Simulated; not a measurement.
Species: neutral copernicium. Configuration: [Rn] 5f14 6d10 7s2 (a chosen configuration; the ground configuration is not known).

Method: non-relativistic Kohn-Sham, exchange-only PBE, spin-polarised, spherical densities, point nucleus; relativity is left out, which matters for an element this heavy; computed with a radial shooting solver on a logarithmic mesh with Libxc functionals.

Energy parts (hartree):
part                   energy
total             -40935.6381
kinetic            40935.6381
electron-nucleus  -97044.0356
Hartree            15765.8567
exchange            -593.0972

Orbitals (lengths in bohr, moments of r in powers of bohr; <r^-3> diverges for s and p1/2):
| orbital | occ. | eigenvalue (hartree) | <r^4> | <r^-3> |
|---|---|---|---|---|
| 1s | 2 | -5554.221 | 1.482e-07 | - |
| 2s | 2 | -1002.707 | 0.00002247 | - |
| 2p | 6 | -976.3813 | 0.00001377 | 51970 |
| 3s | 2 | -270.0278 | 0.0006802 | - |
| 3p | 6 | -256.5768 | 0.0005786 | 12260 |
| 3d | 10 | -231.4239 | 0.0003547 | 2279 |
| 4s | 2 | -76.01978 | 0.01143 | - |
| 4p | 6 | -69.38468 | 0.01130 | 3478 |
| 4d | 10 | -56.90462 | 0.01065 | 608.9 |
| 4f | 14 | -39.30760 | 0.008530 | 173.0 |
| 5s | 2 | -18.44892 | 0.1617 | - |
| 5p | 6 | -15.54168 | 0.1812 | 980.1 |
| 5d | 10 | -10.25331 | 0.2367 | 153.8 |
| 5f | 14 | -3.48047 | 0.4673 | 33.11 |
| 6s | 2 | -2.84998 | 3.219 | - |
| 6p | 6 | -1.89226 | 4.684 | 188.2 |
| 6d | 10 | -0.41533 | 18.57 | 18.15 |
| 7s | 2 | -0.15521 | 336.7 | - |

The highest occupied level is 7s at -4.223 eV. The density falls to 0.001 e/bohr^3 at r = 4.80 bohr. Summed over all electrons, <r^2> = 91.66 bohr^2, which gives a Langevin (diamagnetic) susceptibility term of -72.6 x 10^-6 cm^3/mol.

Run time: the run behind this took 0.53 s of wall time on one thread (processor not recorded).
